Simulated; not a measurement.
Values are calculated unless marked as measured or tabulated.
H, 1 electrons, occupied as 1s1.

Code: a radial shooting solver on a logarithmic mesh with Libxc functionals. Model: scalar-relativistic Kohn-Sham, PBE, spin-polarised, spherical densities, finite nucleus; open shells are filled with parallel spins first; Gaussian nuclear charge, rms radius 0.8783 fm.

Energy parts (eV):
| part | energy |
|---|---|
| total | -13.606 |
| kinetic | 13.465 |
| electron-nucleus | -27.053 |
| Hartree | 8.349 |
| exchange-correlation | -8.367 |

Orbitals (lengths in bohr, moments of r in powers of bohr; r(max) is where P^2 peaks; r(90%) holds 90 % of the orbital's charge):
orbital,occ.,eigenvalue (eV),r(max),r(90%),<r>,<r^4>
1s up,1,-7.5945,0.9828,2.78,1.542,28.36

The highest occupied level is 1s up at -7.595 eV. The spin density at the nucleus is 0.3290 e/bohr^3 (1s 0.3290). Summed over all electrons, <r^2> = 3.238 bohr^2, which gives a Langevin (diamagnetic) susceptibility term of -2.56 x 10^-6 cm^3/mol.

The calculation behind this took 0.08 s of wall time on one thread (processor not recorded).
